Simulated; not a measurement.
Reactions of GeH6OSi (`O[SiH2][GeH3]`).

Calculated with an electronic-structure code (gas phase, PBE0-D4/def2-TZVP geometries, no zero-point term in ΔE). CCSD(T)/CBS is the MP2 limit (def2-TZVPP, def2-QZVPP) plus CCSD(T) − MP2 in def2-TZVPP, frozen cores. This one scheme is used for every species. DFT in def2-TZVPP. For Ge outer-core shells are correlated without core-valence functions, which leaves a few kJ/mol of doubt a bond. Scalar relativity is left out up to krypton. Each species was taken in one conformer, which may not be the lowest.

```tsv
reaction	HF/CBS(def2) (kJ/mol)	PBE-D4 (kJ/mol)
`O[SiH2][GeH3]` + NH₃ → `[NH2][GeH3]` + `O[SiH3]`	-4	29
`O[SiH2][GeH3]` → `[SiH3][O][GeH3]`	-53	-6
`O[SiH2][GeH3]` + `N=C1O[SiH2]1` → `[GeH3]/[N]=C1\O[SiH2]1` + `O[SiH3]`	-13	13
`O[SiH2][GeH3]` → GeH₄ + `O[SiH]`	179	193
`O[SiH2][GeH3]` + HCl → `Cl[SiH2][GeH3]` + H₂O	-6	-18
`O[SiH2][GeH3]` + `N[Si](O)(F)F` → `O[SiH2]N[Si](O)(F)F` + GeH₄	-77	-54
`O[SiH2][GeH3]` + `NCOCO` → `OCO[SiH2]O` + `N[CH2][GeH3]`	-146	-121
```

Problem. Give the CCSD(T)/CBS values in the same order. (Estimate.)

Solution. The program gave: 17, -24, -2, 193, -15, -67, -144 kJ/mol.

Largest T1 diagnostic: 0.017, for `N=C1O[SiH2]1`.

Wall times of runs on species here: PBE0-D4/def2-TZVP vibrational analysis (14 runs), 0.8 s to 3.3 min each. They ran on 2 to 4 threads of various AMD EPYC, Arm Neoverse and Intel Xeon processors (where recorded). Some shared hosts; development build.
